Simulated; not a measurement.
Basis-set series for C₂H₆GeS, SMILES `S/C=[CH]\[GeH3]`. Charge 0, multiplicity 1. The structure was optimised at the PBE0-D4/def2-TZVP level. It is one conformer, not always the lowest.

| functional | basis | functions | energy (Eh) | HOMO (eV) | LUMO (eV) |
| --- | --- | --- | --- | --- | --- |
| PBE0-D4 | def2-SVP | 108 | -2554.04067 | -6.55 | -0.24 |
| PBE0-D4 | def2-TZVPP | 236 | -2554.52783 | -6.66 | -0.44 |
| ωB97M-V | def2-SVP | 108 | -2554.34373 | -8.62 | 1.87 |
| ωB97M-V | def2-TZVPP | 236 | -2554.83420 | -8.76 | 1.59 |

Question: Give the rows for def2-QZVPP. (Estimate.)

Answer: Computed: 
| functional | basis | functions | energy (Eh) | HOMO (eV) | LUMO (eV) |
| --- | --- | --- | --- | --- | --- |
| PBE0-D4 | def2-QZVPP | 453 | -2554.58942 | -6.68 | -0.50 |
| ωB97M-V | def2-QZVPP | 453 | -2554.89404 | -8.78 | 1.37 |

Positive LUMOs are unbound and depend on the basis. Scalar relativity is left out up to krypton.

Wall-clock times of runs on this molecule (10 atoms): PBE0-D4/def2-SVP single point, 1.1 s; PBE0-D4/def2-TZVP vibrational analysis, 1.8 min. They ran on 4 threads of Intel Xeon at 2.8 GHz. The hosts were shared, so the times are rough. The program was a development build.
